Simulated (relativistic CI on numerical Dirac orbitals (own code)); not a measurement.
Computed by Dirac-Coulomb-Breit CI, orbitals from a KLI potential per configuration, model QED (radiative potential, 1s self-energy scaled to tabulated hydrogen-like ionisation energies), unscaled Slater integrals (own radial code, finite nucleus).

The strongest absorption lines from the ground level of an ion, among the configurations computed and to levels below about 3760 eV (vacuum wavelength in Å, gf): 3.5147 (0.47), 3.5164 (0.45), 10.461 (1.5), 10.491 (0.38), 11.003 (0.38), 21.947 (0.4), 22.245 (1.1), 22.560 (0.64).

Question: Which ion is it?
A. Fm⁸¹⁺
B. Ra⁶⁷⁺
C. Os⁵⁷⁺
D. Ra⁶⁹⁺

Answer: D. Ra⁶⁹⁺ has 19 electrons and the ground level 3s²3p⁶3d ²D3/2; the strongest line goes to 3s²3p⁵3d² ²D°3/2. The pattern of lines fixes the number of electrons, and along that sequence the line energies rise steadily with the charge (about as its square where n changes within one kind of shell, about linearly where n is kept but much faster in heavy ions where fine structure, which grows about as Z⁴, sets the gap, and irregularly where shells cross), which fixes Z. Configurations outside the model, such as inner-shell arrays, can give stronger lines. At this charge energies of transitions that change n are usually good to better than 1 %, and those within a shell (Δn = 0) to a few per cent.

LS names give the leading component of a level, which can be under half, so a name can repeat, a term be missing and a line seem to break the LS rules.

Cost: the run behind this took 0.43 s (wall time) on one thread of Arm Neoverse V2. The host was shared with other jobs, which can slow a run.
